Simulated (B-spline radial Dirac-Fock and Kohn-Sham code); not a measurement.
**Binding energies of Fm**

System: neutral fermium, configuration [Rn] 5f12 6d2 (not the ground configuration); nuclear rms radius 5.8852 fm (A = 257).

Calculated with a radial finite-basis atomic code, using relaxed Dirac-Fock hole states (ΔSCF) with Breit and QED corrections and a finite nucleus. Correlation and solid-state effects are left out. Energies are counted from the vacuum level. Subshells whose hole state is unreliable or did not converge are left out.

All terms are in eV, carry their sign (relaxation lowers the binding energy) and add up to the binding energy; ⟨r⟩ is the mean radius of the orbital in the initial state.

```csv
subshell,−ε (Koopmans),relaxation,Breit,QED,binding energy,⟨r⟩ (bohr)
K,143031.8,-118.52,-645.20,-346.19,141921.9,0.012
L1,27804.6,-73.18,-83.87,-60.65,27586.9,0.049
L2,26869.9,-79.68,-139.12,-7.49,26643.6,0.040
L3,21017.9,-71.70,-68.82,-8.53,20868.8,0.051
M1,7293.2,-44.50,-17.26,-14.21,7217.2,0.129
M2,6865.0,-46.35,-28.92,-2.21,6787.6,0.121
M3,5475.2,-41.91,-13.38,-2.40,5417.6,0.141
M4,4814.5,-45.98,-12.39,0.88,4757.0,0.121
M5,4549.2,-44.59,-8.24,0.25,4496.7,0.127
N1,1993.5,-24.32,-4.20,-3.91,1961.0,0.279
N2,1793.9,-24.59,-7.14,-0.53,1761.6,0.276
N3,1412.3,-22.23,-2.82,-0.61,?,0.314
N4,1098.6,-22.69,-2.26,0.25,1073.9,0.308
N5,1030.5,-22.03,-1.22,0.09,1007.3,0.318
O1,474.5,-12.88,-1.03,-1.04,459.5,0.572
O2,390.2,-12.51,-1.69,-0.13,375.9,0.589
O3,292.3,-11.00,-0.56,-0.14,280.6,0.668
O4,166.9,-10.02,-0.33,0.06,156.6,0.733
O5,151.9,-9.55,-0.11,0.03,142.3,0.760
"O6,7",12.73,-6.55,0.10,0.03,6.30,1.123
P1,71.72,-5.04,-0.19,-0.22,66.26,1.279
P2,44.51,-4.45,-0.27,-0.02,39.77,1.413
P3,28.25,-3.46,-0.06,-0.02,24.71,1.697
"P4,5",2.63,-0.53,0.00,0.00,2.10,4.653
```

Task: Which binding energy belongs in the row of N3?

Result: 1386.7 eV, the sum of the terms in that row (to rounding).

For the deepest level, K (1s), the Breit terms make up -0.455 % of the binding energy, QED -0.244 % and orbital relaxation -0.084 %.

Spin-orbit splittings: 2p 5774.7 eV, 3p 1370.0 eV, 3d 260.3 eV, 4p 375.0 eV, 4d 66.61 eV, 5p 95.23 eV, 5d 14.33 eV.
